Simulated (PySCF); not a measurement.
The numbers are results of B3LYP-D3(BJ)/def2-TZVP // PBE0-D4/def2-TZVP in PySCF, not measurements. All species are isolated molecules in the gas phase. One relaxed conformer stands for a flexible species; it need not be the lowest. B3LYP has the VWN-RPA correlation part, as in Gaussian. Excitations are Tamm–Dancoff values on a coarser integration grid. The basis has no diffuse functions, so Rydberg states are missing or too high.

Reference species (SMILES): `NC1CC1` (neutral, multiplicity 1).

```json
{
  "S1 oscillator strength": "0.014",
  "S1 excitation (TDA)": "6.44 eV",
  "HOMO": "-6.66 eV",
  "brightest of the four lowest singlets (TDA)": "7.49 eV"
}
```

Changed species: `C=CNC` (C–C–N–C torsion 152°).

Task: Give the shifts of the S1 oscillator strength, S1 excitation (TDA), HOMO and brightest of the four lowest singlets (TDA).

Result: the S1 oscillator strength hardly moves; the S1 excitation (TDA) drops by 0.91 eV, to 5.53 eV; the HOMO goes up by 1.11 eV, to -5.55 eV; the brightest of the four lowest singlets (TDA) falls by 1.16 eV, to 6.33 eV.
